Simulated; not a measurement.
Reactions of CH$_{4}$ClGaS (`C[S][GaH][Cl]`).

Isolated molecules relaxed with PBE0-D4/def2-TZVP; ΔE leaves out vibrations. CCSD(T)/CBS adds triple-zeta CCSD(T) − MP2 to the extrapolated MP2 energy (def2 sets, frozen cores). This one scheme is used for every species, atoms too. DFT in def2-TZVPP. Open shells (•) are unrestricted, without spin–orbit coupling. Spin–orbit coupling would lower the free atoms: a little for C, Cl, S; clearly for Ga. def2 core potentials past Kr. For Ga, Se, Sn outer-core shells are correlated without core-valence functions, so the limit isn't a true one: a few kJ/mol of doubt a bond, and 10 to 20 or more in all where bonds break to atoms. Scalar relativity is left out up to krypton. One conformer a species, not always the lowest.

```csv
reaction,PBE0-D4 (kJ/mol),ωB97X-V (kJ/mol),CCSD(T)/CBS(def2) (kJ/mol)
`C[S][GaH][Cl]` + `N=CS` → `[SH][GaH][Cl]` + `CSC=N`,-20,-21,-19
`C[S][GaH][Cl]` + `CC[N](C)[SnH]([F])[Cl]` → `CC[N](C)[GaH][Cl]` + `C[S][SnH]([F])[Cl]`,-14,-13,-12
`C[S][GaH][Cl]` + `CCC[SiH2]O` → `C[CH2][GaH][Cl]` + `CSC[SiH2]O`,100,100,98
`C[S][GaH][Cl]` → `[CH2]` (triplet) + `[SH][GaH][Cl]`,421,432,423
`C[S][GaH][Cl]` + `C#C[Se][SiH3]` → `[SiH3][Se][GaH][Cl]` + `C#CSC`,-33,-28,-28
`C[S][GaH][Cl]` → C• + Cl• + Ga• + 4 H• + S•,2546,2556,2548
```

Largest T1 diagnostic: 0.014, for `N=CS`.

Wall-clock times of runs on species here: PBE0-D4/def2-TZVP vibrational analysis (11 runs), 1.9 s to 3.4 min each. They ran on 2 to 4 threads of various AMD EPYC and Arm Neoverse processors (where recorded), plus one NVIDIA H100 GPU for 2 of the runs. Some shared hosts and GPUs; development build.
